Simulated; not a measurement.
The numbers below are computed, except where a source is named.
Exchange energies: the exact (Fock) value of the Kohn-Sham orbitals and density-functional approximations, as 100 (|E| - |E exact|)/|E exact|, negative where the magnitude is too small. Species: H 1s1; Bi [Hg] 6p3; Be [He] 2s2. Code: a radial shooting solver on a logarithmic mesh with Libxc functionals. Model: non-relativistic Kohn-Sham, PBE, spin-polarised, spherical densities, point nucleus. Every spin shell is full or empty, so the densities are truly spherical. Functionals are evaluated on that one density, not self-consistently.

| functional | H | Bi | Be |
|---|---|---|---|
| exact (hartree) | -0.306825 | -366.134 | -2.65953 |
| LDA | -14.03 | -3.76 | -13.15 |
| PBE | -1.65 | -0.36 | -0.98 |
| PBEsol | -6.00 | -1.79 | -5.37 |
| revPBE | -0.18 | -0.28 | +0.32 |
| RPBE | +0.06 | -0.25 | +0.68 |
| PW86 | +0.14 | -0.42 | +0.74 |
| WC | -3.67 | -0.63 | -3.08 |
| SOGGA | -6.21 | -1.80 | -5.52 |
| G96 | -0.09 | +0.45 | -0.18 |
| TPSS | +0.24 | -0.45 | +0.50 |
| SCAN | +0.22 | +0.04 | -0.17 |
| MVS | +0.25 | +0.06 | -0.32 |

Cost: 3 timed runs behind this took 0.07 to 0.28 s of wall time each, on one thread (processor not recorded).
